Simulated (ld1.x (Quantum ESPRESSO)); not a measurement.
Pseudopotential generation for K: RRKJ, PBE, scalar-relativistic.

K, norm-conserving RRKJ (Kleinman–Bylander form), made with ld1.x (Quantum ESPRESSO) 7.5 (PBE, scalar-relativistic). Core [Ar], reference 4s1 4p0. Waves: 4s (bound): rc 3.95 bohr; 4p (bound, empty): rc 3.00 bohr; 3d channel at 0.2 Ry: rc 3.65 bohr. Local part: the d channel. Core correction: Bessel-smoothed model core inside 2.95 bohr.

Q: Is a potential produced?

A: No. ld1.x (Quantum ESPRESSO) 7.5 stopped with "compute_chi: n is too large": the Bessel-function wave could not be built (negative determinant in compute_phi), and the routine for χ then failed on it.

Cost: the run behind this lasted 0.11 s of wall time on one thread (processor not recorded).
